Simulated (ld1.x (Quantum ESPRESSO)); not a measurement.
# Pseudopotential generation for hafnium: TM, PBEsol, scalar-relativistic.

The input file (ld1.x (Quantum ESPRESSO) 7.5):

```
&input
   title='Hf', zed=72., rel=1, dft='PBESOL', iswitch=3,
   config='[Xe] 4f14 5d2.5 6s1.5 6p0',
   nld=4, rlderiv=1.95, eminld=-7.0, emaxld=5.0, deld=0.02
 /
 &inputp
   pseudotype=2, tm=.true., lloc=0,
   nlcc=.false.,
   file_pseudopw='Hf.UPF', file_wfcaegen='ae.wfc', file_wfcncgen='nc.wfc', file_beta='beta', file_chi='chi'
 /
4
5P  2  1   6.00   0.00  1.60  1.60  0.0
5D  3  2   2.50   0.00  1.80  1.80  0.0
4F  4  3  14.00   0.00  1.10  1.10  0.0
5S  1  0   2.00   0.00  1.05  1.05  0.0
 &test
   configts(1)='4f14 5s2 5p6 5d2.5 6s1.5 6p0'
 /
```

Command:

```bash
ld1.x < Hf.in > Hf.out
```

The program printed (shortened: banner, matrices, multipoles, cross overlaps and the repeated all-electron block are left out):

```
Program LD1 v.7.5
     --------------------------- All-electron run ----------------------------

     Hf
     scalar relativistic calculation

     atomic number is 72.00
     dft =PBESOL   lsd =0 sic =0 latt =0  beta=0.20 tr2=1.0E-14
     Exchange-correlation= PBESOL
                           (   1   4  10   8   0   0   0)
     mesh =1271 r(mesh) =  99.31870 a.u. xmin = -7.00 dx = 0.01250
     1 Ry =  13.60569312 eV, c = 137.03599908

     n l     nl                  e(Ry)          e(Ha)          e(eV)
     1 0     1S 1( 2.00)     -4796.7418     -2398.3709    -65262.9974
     2 0     2S 1( 2.00)      -820.3072      -410.1536    -11160.8482
     2 1     2P 1( 6.00)      -720.3203      -360.1601     -9800.4567
     3 0     3S 1( 2.00)      -186.8504       -93.4252     -2542.2294
     3 1     3P 1( 6.00)      -156.9858       -78.4929     -2135.9009
     4 0     4S 1( 2.00)       -37.5771       -18.7885      -511.2622
     4 1     4P 1( 6.00)       -27.7792       -13.8896      -377.9559
     3 2     3D 1(10.00)      -121.6362       -60.8181     -1654.9442
     5 0     5S 1( 2.00)        -4.8716        -2.4358       -66.2817
     5 1     5P 1( 6.00)        -2.5643        -1.2821       -34.8885
     4 2     4D 1(10.00)       -15.1233        -7.5616      -205.7630
     4 3     4F 1(14.00)        -1.1840        -0.5920       -16.1096
     5 2     5D 1( 2.50)        -0.1703        -0.0852        -2.3172
     6 0     6S 1( 1.50)        -0.3617        -0.1809        -4.9216
     6 1     6P 1( 0.00)        -0.0952        -0.0476        -1.2959

     final scf error:  1.8E-15 reached in  24 iterations

     Etot =  -30147.235294 Ry,  -15073.617647 Ha, -410174.031919 eV

     Ekin =   33033.833567 Ry,   16516.916783 Ha,  449448.202188 eV
     Encl =  -74390.558797 Ry,  -37195.279399 Ha,-1012135.114243 eV
     Eh   =   11815.587862 Ry,    5907.793931 Ha,  160759.262518 eV
     Exc  =    -606.097926 Ry,    -303.048963 Ha,   -8246.382381 eV

     normalization and overlap integrals

     s(1S/1S) =  1.000000  <r> =   0.0190  <r2> =    0.0005  r(max) =   0.0120
     s(2S/2S) =  1.000000  <r> =   0.0804  <r2> =    0.0076  r(max) =   0.0679
     s(2P/2P) =  1.000000  <r> =   0.0717  <r2> =    0.0063  r(max) =   0.0556
     s(3S/3S) =  1.000000  <r> =   0.2087  <r2> =    0.0498  r(max) =   0.1917
     s(3P/3P) =  1.000000  <r> =   0.2086  <r2> =    0.0504  r(max) =   0.1893
     s(4S/4S) =  1.000000  <r> =   0.4683  <r2> =    0.2477  r(max) =   0.4375
     s(4P/4P) =  1.000000  <r> =   0.4978  <r2> =    0.2820  r(max) =   0.4599
     s(3D/3D) =  1.000000  <r> =   0.1890  <r2> =    0.0419  r(max) =   0.1550
     s(5S/5S) =  1.000000  <r> =   1.1356  <r2> =    1.4519  r(max) =   1.0109
     s(5P/5P) =  1.000000  <r> =   1.3454  <r2> =    2.0614  r(max) =   1.1599
     s(4D/4D) =  1.000000  <r> =   0.5353  <r2> =    0.3325  r(max) =   0.4716
     s(4F/4F) =  1.000000  <r> =   0.6779  <r2> =    0.5972  r(max) =   0.4542
     s(5D/5D) =  1.000000  <r> =   2.5951  <r2> =    8.5432  r(max) =   1.7089
     s(6S/6S) =  1.000000  <r> =   3.4846  <r2> =   13.8680  r(max) =   2.9251
     s(6P/6P) =  1.000000  <r> =   5.2103  <r2> =   31.8116  r(max) =   4.0994

     ------------------------ End of All-electron run ------------------------

     --------------------- Generating NC pseudopotential ---------------------

      Generating local pot.: lloc=0, matching radius rcloc =   1.0500

      Wfc   5P  rcut= 1.605  Using Troullier-Martins method

      Wfc   5D  rcut= 1.819  Using Troullier-Martins method

      Wfc   4F  rcut= 1.103  Using Troullier-Martins method

     ------------------- End of pseudopotential generation -------------------

     Computing logarithmic derivative in   1.94858
     Message from routine run_pseudo:
     Warning: convergence not achieved
     Computing logarithmic derivative in   1.94858
     Computing the partial wave expansion
       no projector for channel:   0
     R is outside the sphere for l=    1 j= 0.00
     R is outside the sphere for l=    2 j= 0.00
     R is outside the sphere for l=    3 j= 0.00

     ---------------------- Testing the pseudopotential ----------------------

     Hf
     scalar relativistic calculation

     atomic number is 72.00   valence charge is 26.00
     dft =PBESOL   lsd =0 sic =0 latt =0  beta=0.20 tr2=1.0E-14
     mesh =1271 r(mesh) =  99.31870 xmin = -7.00 dx = 0.01250

     n l     nl             e AE (Ry)        e PS (Ry)    De AE-PS (Ry)
     4 3     4F   1(14.00)       -1.18403       -1.18403        0.00000
     1 0     5S   1( 2.00)       -4.87162       -4.87171        0.00009
     2 1     5P   1( 6.00)       -2.56426       -2.56427        0.00002
     3 2     5D   1( 2.50)       -0.17031       -0.17031       -0.00000
     2 0     6S   1( 1.50)       -0.36173       -0.36565        0.00392
     3 1     6P   1( 0.00)       -0.09525       -0.09602        0.00078

     eps = 4.9E-11  iter =201

     Etot =  -30147.235294 Ry,  -15073.617647 Ha, -410174.031919 eV
     Etotps =  -588.856744 Ry,    -294.428372 Ha,   -8011.804146 eV

     Ekin =     656.053904 Ry,     328.026952 Ha,    8926.068086 eV
     Encl =   -1128.351934 Ry,    -564.175967 Ha,  -15352.010150 eV
     Ehrt =     561.492239 Ry,     280.746120 Ha,    7639.491098 eV
     Ecxc =     -49.125657 Ry,     -24.562828 Ha,    -668.388608 eV
     Epseu=    -628.925296 Ry,    -314.462648 Ha,   -8556.964572 eV

     ---------------------- End of pseudopotential test ----------------------
```

Generation and configuration tests took about 6.2 s on one core of a shared server CPU.

Transferability test of the new file with ld1.x, input:

```
&input
   title='Hf', zed=72., rel=1, dft='PBESOL', iswitch=2,
   config='[Xe] 4f14 5d2.5 6s1.5 6p0'
 /
 &test
   file_pseudo='Hf.UPF', nconf=8,
   configts(1)='4f14 5s2 5p6 5d2.5 6s1.5 6p0',
   configts(2)='4f14 5s2 5p6 5d2 6s2 6p0',
   configts(3)='4f14 5s2 5p6 5d2 6s1 6p0',
   configts(4)='4f14 5s2 5p6 5d2 6s0 6p0',
   configts(5)='4f14 5s2 5p6 5d1 6s2 6p1',
   configts(6)='4f13 5s2 5p6 5d2 6s2 6p0',
   configts(7)='4f13 5s2 5p6 5d3 6s2 6p0',
   configts(8)='4f14 5s2 5p6 5d1 6s0 6p0'
 /
```

```bash
ld1.x < Hf.test.in > Hf.test.out
```

Pseudopotential blocks of its output, shortened (energy terms left out; the distinct warnings before each block abridged to one line each):

```
     Warning: convergence not achieved
     ---------------------- Testing the pseudopotential ----------------------

     n l     nl             e AE (Ry)        e PS (Ry)    De AE-PS (Ry)
     4 3     4F   1(14.00)       -1.18403       -1.18403        0.00000
     1 0     5S   1( 2.00)       -4.87162       -4.87171        0.00009
     2 1     5P   1( 6.00)       -2.56426       -2.56427        0.00002
     3 2     5D   1( 2.50)       -0.17031       -0.17031       -0.00000
     2 0     6S   1( 1.50)       -0.36173       -0.36565        0.00392
     3 1     6P   1( 0.00)       -0.09525       -0.09602        0.00078

     eps = 3.6E-12  iter =201

     Etot =  -30147.235294 Ry,  -15073.617647 Ha, -410174.031919 eV
     Etotps =  -588.856743 Ry,    -294.428372 Ha,   -8011.804145 eV

     ---------------------- End of pseudopotential test ----------------------

          Warning: convergence not achieved
     ---------------------- Testing the pseudopotential ----------------------

     n l     nl             e AE (Ry)        e PS (Ry)    De AE-PS (Ry)
     4 3     4F   1(14.00)       -1.23918       -1.23581       -0.00337
     1 0     5S   1( 2.00)       -4.92741       -4.92622       -0.00119
     2 1     5P   1( 6.00)       -2.61577       -2.61464       -0.00113
     3 2     5D   1( 2.00)       -0.19948       -0.19888       -0.00060
     2 0     6S   1( 2.00)       -0.37710       -0.38076        0.00366
     3 1     6P   1( 0.00)       -0.10069       -0.10129        0.00060

     eps = 9.8E-12  iter =201

     Etot =  -30147.327533 Ry,  -15073.663767 Ha, -410175.286894 eV
     Etotps =  -588.951161 Ry,    -294.475580 Ha,   -8013.088761 eV
     dEtot_ae =      -0.092239 Ry
     dEtot_ps =      -0.094418 Ry,   Delta E=       0.002179 Ry

     ---------------------- End of pseudopotential test ----------------------

          Warning: convergence not achieved
     ---------------------- Testing the pseudopotential ----------------------

     n l     nl             e AE (Ry)        e PS (Ry)    De AE-PS (Ry)
     4 3     4F   1(14.00)       -1.75026       -1.75108        0.00081
     1 0     5S   1( 2.00)       -5.43843       -5.43970        0.00127
     2 1     5P   1( 6.00)       -3.12754       -3.12874        0.00119
     3 2     5D   1( 2.00)       -0.67976       -0.68071        0.00095
     2 0     6S   1( 1.00)       -0.80898       -0.81477        0.00578  !
     3 1     6P   1( 0.00)       -0.46543       -0.46741        0.00197

     eps = 5.2E-13  iter =201

     Etot =  -30146.738930 Ry,  -15073.369465 Ha, -410167.278537 eV
     Etotps =  -588.357683 Ry,    -294.178841 Ha,   -8005.014081 eV
     dEtot_ae =       0.496364 Ry
     dEtot_ps =       0.499061 Ry,   Delta E=      -0.002696 Ry

     ---------------------- End of pseudopotential test ----------------------

          Warning: convergence not achieved
     ---------------------- Testing the pseudopotential ----------------------

     n l     nl             e AE (Ry)        e PS (Ry)    De AE-PS (Ry)
     4 3     4F   1(14.00)       -2.34716       -2.35349        0.00634  !
     1 0     5S   1( 2.00)       -6.03507       -6.03976        0.00470
     2 1     5P   1( 6.00)       -3.72237       -3.72675        0.00438
     3 2     5D   1( 2.00)       -1.22693       -1.23015        0.00322
     2 0     6S   1( 0.00)       -1.27842       -1.28731        0.00889  !
     3 1     6P   1( 0.00)       -0.87096       -0.87523        0.00427

     eps = 8.4E-13  iter =201

     Etot =  -30145.698005 Ry,  -15072.849003 Ha, -410153.116035 eV
     Etotps =  -587.309190 Ry,    -293.654595 Ha,   -7990.748611 eV
     dEtot_ae =       1.537289 Ry
     dEtot_ps =       1.547553 Ry,   Delta E=      -0.010264 Ry

     ---------------------- End of pseudopotential test ----------------------

          Warning: convergence not achieved
     ---------------------- Testing the pseudopotential ----------------------

     n l     nl             e AE (Ry)        e PS (Ry)    De AE-PS (Ry)
     4 3     4F   1(14.00)       -1.49233       -1.48257       -0.00976  !
     1 0     5S   1( 2.00)       -5.18124       -5.17806       -0.00318
     2 1     5P   1( 6.00)       -2.85743       -2.85459       -0.00284
     3 2     5D   1( 1.00)       -0.36789       -0.36650       -0.00139
     2 0     6S   1( 2.00)       -0.48357       -0.48747        0.00390
     3 1     6P   1( 1.00)       -0.16769       -0.16834        0.00065

     eps = 7.0E-11  iter =201

     Etot =  -30147.179984 Ry,  -15073.589992 Ha, -410173.279391 eV
     Etotps =  -588.805413 Ry,    -294.402706 Ha,   -8011.105755 eV
     dEtot_ae =       0.055310 Ry
     dEtot_ps =       0.051331 Ry,   Delta E=       0.003979 Ry

     ---------------------- End of pseudopotential test ----------------------

          Warning: convergence not achieved
     ---------------------- Testing the pseudopotential ----------------------

     n l     nl             e AE (Ry)        e PS (Ry)    De AE-PS (Ry)
     4 3     4F   1(13.00)       -2.53161       -2.55281        0.02120  !
     1 0     5S   1( 2.00)       -5.93971       -5.93546       -0.00426
     2 1     5P   1( 6.00)       -3.54408       -3.54167       -0.00241
     3 2     5D   1( 2.00)       -0.90101       -0.89362       -0.00739  !
     2 0     6S   1( 2.00)       -0.91303       -0.92094        0.00791  !
     3 1     6P   1( 0.00)       -0.52453       -0.52716        0.00263

     eps = 2.2E-11  iter =201

     Etot =  -30145.462802 Ry,  -15072.731401 Ha, -410149.915936 eV
     Etotps =  -587.081342 Ry,    -293.540671 Ha,   -7987.648577 eV
     dEtot_ae =       1.772492 Ry
     dEtot_ps =       1.775402 Ry,   Delta E=      -0.002909 Ry

     ---------------------- End of pseudopotential test ----------------------

          Warning: convergence not achieved
     ---------------------- Testing the pseudopotential ----------------------

     n l     nl             e AE (Ry)        e PS (Ry)    De AE-PS (Ry)
     4 3     4F   1(13.00)       -1.81180       -1.84171        0.02991  !
     1 0     5S   1( 2.00)       -5.22371       -5.22348       -0.00022
     2 1     5P   1( 6.00)       -2.84058       -2.84155        0.00097
     3 2     5D   1( 3.00)       -0.27472       -0.26996       -0.00476
     2 0     6S   1( 2.00)       -0.39416       -0.40067        0.00651  !
     3 1     6P   1( 0.00)       -0.09998       -0.10148        0.00149

     eps = 2.8E-12  iter =201

     Etot =  -30146.038750 Ry,  -15073.019375 Ha, -410157.752100 eV
     Etotps =  -587.651146 Ry,    -293.825573 Ha,   -7995.401156 eV
     dEtot_ae =       1.196545 Ry
     dEtot_ps =       1.205598 Ry,   Delta E=      -0.009053 Ry

     ---------------------- End of pseudopotential test ----------------------

          Warning: convergence not achieved
     ---------------------- Testing the pseudopotential ----------------------

     n l     nl             e AE (Ry)        e PS (Ry)    De AE-PS (Ry)
     4 3     4F   1(14.00)       -3.24803       -3.24989        0.00186
     1 0     5S   1( 2.00)       -6.93224       -6.93752        0.00528  !
     2 1     5P   1( 6.00)       -4.59757       -4.60271        0.00514  !
     3 2     5D   1( 1.00)       -1.99168       -1.99618        0.00451
     2 0     6S   1( 0.00)       -1.89303       -1.90494        0.01192  !
     3 1     6P   1( 0.00)       -1.40130       -1.40785        0.00655  !

     eps = 2.2E-11  iter =201

     Etot =  -30144.097638 Ry,  -15072.048819 Ha, -410131.341933 eV
     Etotps =  -585.704760 Ry,    -292.852380 Ha,   -7968.919227 eV
     dEtot_ae =       3.137656 Ry
     dEtot_ps =       3.151983 Ry,   Delta E=      -0.014327 Ry

     ---------------------- End of pseudopotential test ----------------------
```
